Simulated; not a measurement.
## Worked example: GeH2Cl2 + CTeF3 → GeHCl2 + TeH(CF3)

Species: GeH2Cl2 (dichlorogermane) `[Cl][GeH2][Cl]`, singlet; CTeF3 `FC(F)(F)[Te]`, doublet; GeHCl2 `[Cl][GeH][Cl]`, doublet; TeH(CF3), singlet. A radical takes H: the energy is the difference in strength between the Ge–H bond broken and the Te–H bond made.

Shapes, held fixed at every level: PBE0-D4/def2-TZVP. Programs: an electronic-structure code. The zero-point and thermal change to 298 K, harmonic and unscaled (PBE0-D4/def2-TZVP), is -4.1 kJ/mol.

At CCSD(T)/def2-TZVPP; 1 Eh = 2625.50 kJ/mol:

```
 species   energy (Eh)
 GeH2Cl2  -2996.340557
   CTeF3   -604.672367
  GeHCl2  -2995.701345
TeH(CF3)   -605.290039
```

Work out ΔH(298 K) of the reaction at this level.


1. Products less reactants: (-2995.701345) + (-605.290039) − [(-2996.340557) + (-604.672367)] = 0.021540 Eh = +56.6 kJ/mol.
2. With the thermal change: +56.6 + (-4.1) = +52.5 kJ/mol.

Other levels give +25.1 (PBE-D4/def2-TZVPP) to +78.9 kJ/mol (HF/def2-SVP). No measured value is set beside it here. Open shells run unrestricted. For atoms past krypton def2 sets carry core potentials with scalar relativity. Relativity is left out for Ge. Outer-core shells of Ge, Te are correlated in most correlated rows, in sets that cover them unevenly. The median of the other levels is +44.3 kJ/mol.

Run times: 36 timed runs behind this (inputs of 4 to 6 atoms) took 1 to 85 s of wall time each (median 5.5 s), on 2 to 4 threads of AMD EPYC 9R45 (where recorded), plus one NVIDIA H100 GPU for one of the runs. Some hosts and some GPUs were shared, so the times are rough. The program was a development build.
